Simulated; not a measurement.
Ionisation ladder of fermium, from Fm to Fm21+. Each ion is in the ground configuration listed by NIST, and IE = E(next ion) - E(this ion). Method: non-relativistic Kohn-Sham, TPSS, spin-polarised, spherical densities, point nucleus; open shells are filled with parallel spins first (spin-orbit coupling, left out, can overturn this in heavy ions); meta-GGA in the generalised Kohn-Sham scheme; relativity is left out, which matters for an element this heavy; computed with a radial shooting solver on a logarithmic mesh with Libxc functionals.

species       configuration  E (hartree)  IE, Delta-SCF (eV)  -e(HOMO) (eV)     HOMO  <r> HOMO (bohr)  IE, NIST (eV)       kind  error (eV)
Fm            [Rn] 5f12 7s2  -31286.9372               5.254          3.312  7s down             4.71            6.5  semi-emp.      -1.246
Fm+           [Rn] 5f12 7s1  -31286.7441              10.262          8.041    7s up             4.19           12.4  semi-emp.      -2.138
Fm2+              [Rn] 5f12  -31286.3670              33.989         26.105  5f down             1.03           23.2  semi-emp.     +10.789
Fm3+              [Rn] 5f11  -31285.1180              50.635         42.101  5f down            0.993           39.3  semi-emp.     +11.335
Fm4+              [Rn] 5f10  -31283.2572              68.455         59.363  5f down            0.965             55     theory     +13.455
Fm5+               [Rn] 5f9  -31280.7415              87.305         77.719  5f down            0.941             74     theory     +13.305
Fm6+               [Rn] 5f8  -31277.5331              107.07         93.483  6p down             1.51             93     theory       +14.1
Fm7+               [Rn] 5f7  -31273.5983              133.81         109.74  6p down             1.47            120     theory       +13.8
Fm8+               [Rn] 5f6  -31268.6810              155.75         127.03  6p down             1.43            136     theory       +19.7
Fm9+               [Rn] 5f5  -31262.9573              178.44         144.90  6p down             1.40            162     theory       +16.4
Fm10+              [Rn] 5f4  -31256.3998              93.007         163.34  6p down             1.37            185     theory     -91.993
Fm11+          [Hg] 5f7 6p2  -31252.9818              206.23         175.36    6p up             1.37            209     theory        -2.8
Fm12+          [Hg] 5f6 6p2  -31245.4031              230.35         194.09    6p up             1.34            237     theory        -6.6
Fm13+          [Hg] 5f5 6p2  -31236.9378              221.52         213.33    6p up             1.31            257     theory       -35.5
Fm14+          [Hg] 5f5 6p1  -31228.7970              237.90         229.72    6p up             1.30            276     theory       -38.1
Fm15+              [Hg] 5f5  -31220.0545              295.15         267.14  6s down             1.23            300     theory        -4.8
Fm16+              [Hg] 5f4  -31209.2078              321.47         288.61  6s down             1.21            326     theory        -4.5
Fm17+              [Hg] 5f3  -31197.3941              348.35         310.54  6s down             1.19            351     theory        -2.6
Fm18+              [Hg] 5f2  -31184.5924              375.78         332.90  6s down             1.17            377     theory        -1.2
Fm19+              [Hg] 5f1  -31170.7826              403.73         355.68  6s down             1.16            402     theory        +1.7
Fm20+                  [Hg]  -31155.9458              388.10         378.88       6s             1.14            430     theory       -41.9
Fm21+    [Xe] 4f14 5d10 6s1  -31141.6835              408.85         399.51    6s up             1.13            453     theory       -44.2

Reference values: NIST Atomic Spectra Database (exp. = measured, semi-emp. = semi-empirical, theory = theoretical value adopted there). The ionisation energy per charge of the ion left behind rises most, in proportion, at Fm2+ ([Rn] 5f12), from 5.131 to 11.330 eV. Against the entries that are not theoretical the mean signed error is +9.7 % and the largest +46.5 %. Relativity is left out here, which matters for elements this heavy. Open shells are spherical and high-spin; term and fine-structure splittings are not resolved. Where the value falls from one ion to the next, the NIST configurations are not the lowest of this model.

Timing: 23 timed runs behind this took 0.23 to 0.31 s of wall time each (median 0.27 s), on one thread (processor not recorded).
